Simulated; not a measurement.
Consider the formal hydrolysis of the In–N bond: `C[CH2][In]([NH2])[Cl]` + H₂O → `C[CH2][In]([OH])[Cl]` + NH₃.

Calculated with an electronic-structure code (gas phase, PBE0-D4/def2-TZVP geometries, no zero-point term in ΔE). CCSD(T)/CBS is the MP2 limit (def2-TZVPP, def2-QZVPP) plus CCSD(T) − MP2 in def2-TZVPP, frozen cores. This one scheme is used for every species. DFT in def2-TZVPP. B3LYP here is the variant with VWN-RPA as its local correlation; programs differ in this. def2 core potentials past Kr. For In outer-core shells are correlated without core-valence functions, which leaves a few kJ/mol of doubt a bond. Each species was taken in one conformer, which may not be the lowest.

`C[CH2][In]([NH2])[Cl]`:

Cartesian coordinates in Å:
```
C -0.598 -0.698 1.849
C -0.174 -1.038 0.428
In 0.293 0.691 -0.749
N 0.956 1.029 -2.610
Cl 0.237 2.750 0.401
H -0.809 -1.607 2.420
H -1.498 -0.080 1.869
H 0.176 -0.143 2.383
H -0.953 -1.589 -0.104
H 0.718 -1.671 0.416
H 0.905 1.978 -2.950
H 0.748 0.380 -3.353
```

H₂O:

Cartesian coordinates in Å:
```
O 0.073 0.282 -0.259
H -0.043 -0.655 -0.432
H -0.030 0.373 0.691
```

`C[CH2][In]([OH])[Cl]`:

```xyz
11

C    -0.357    0.880    1.446
C    -0.793   -0.021    0.302
In    0.803   -0.489   -1.059
O     0.883   -1.588   -2.702
Cl    2.930    0.391   -0.666
H     0.432    0.425    2.047
H     0.028    1.837    1.088
H    -1.199    1.092    2.112
H    -1.182   -0.976    0.662
H    -1.585    0.436   -0.297
H     0.041   -1.987   -2.933
```

NH₃:

Z-matrix (Å, degrees):
```
N
H 1 1.013
H 1 1.013 2 107.1
H 1 1.013 2 107.1 3 -114.5
```

```
             level  ΔE (kJ/mol)  difference from CCSD(T)/CBS
            PBE-D4        -18.4                         -5.4
         r2SCAN-D4        -19.5                         -6.5
           PBE0-D4        -14.0                         -1.0
          B3LYP-D4        -18.0                         -5.0
           ωB97X-V        -16.8                         -3.8
           ωB97M-V        -15.4                         -2.4
            B2PLYP        -19.1                         -6.1
               PBE        -20.2                         -7.2
            r2SCAN        -20.0                         -7.0
              PBE0        -15.6                         -2.6
             B3LYP        -20.9                         -7.9
     HF/def2-TZVPP        -17.9                         -4.9
    MP2/def2-TZVPP        -12.4                          0.6
SCS-MP2/def2-TZVPP        -15.1                         -2.1
   CCSD/def2-TZVPP        -13.3                         -0.3
CCSD(T)/def2-TZVPP        -13.9                         -0.9
     HF/def2-QZVPP        -18.1                         -5.1
    MP2/def2-QZVPP        -11.9                          1.1
SCS-MP2/def2-QZVPP        -14.6                         -1.6
      HF/CBS(def2)        -18.2                         -5.2
     MP2/CBS(def2)        -11.4                          1.6
    CCSD/CBS(def2)        -12.4                          0.6
       CCSD(T)/CBS        -13.0                            0
```

Largest T1 diagnostic among the species: 0.014.

In def2-TZVPP, CCSD(T) changes the Hartree–Fock value by +4.0 kJ/mol (the triples alone add −0.6 kJ/mol) and MP2 changes it by +5.5 kJ/mol. From PBE to PBE0 (25 % exact exchange), in def2-TZVPP and without D4, ΔE moves by +4.6 kJ/mol.

CCSD(T)/CBS has its own doubt, a few kJ/mol and more with outer-core shells, so smaller differences from it don't rank the levels.

Wall times of runs on species here (3 to 12 atoms): B97M-V/def2-TZVPP single point (3 runs), 0.55 to 9.5 s each on 2 to 4 threads; PBE0-D4/def2-TZVPP single point (4 runs), 0.2 to 23 s each on 2 to 4 threads, plus one NVIDIA H100 GPU for one of the runs; B3LYP-D4/def2-TZVPP single point (4 runs), 0.25 to 23 s each on 2 to 4 threads, plus one NVIDIA H100 GPU for one of the runs; wB97M-V/def2-TZVPP single point (4 runs), 0.55 to 18 s each on 2 to 4 threads, plus one NVIDIA H100 GPU for one of the runs; CCSD(T)/def2-TZVPP single point (4 runs), 0.3 s to 4.9 min each on 2 to 4 threads, plus one NVIDIA H100 GPU for one of the runs; PBE0-D4/def2-TZVP relaxation (4 runs), 0.8 s to 3.7 min each on 2 to 4 threads, plus one NVIDIA H100 GPU for one of the runs. They ran on AMD EPYC 7B13 or AMD EPYC 7R13 (where recorded). Some hosts and some GPUs were shared, so the times are rough. The program was a development build.
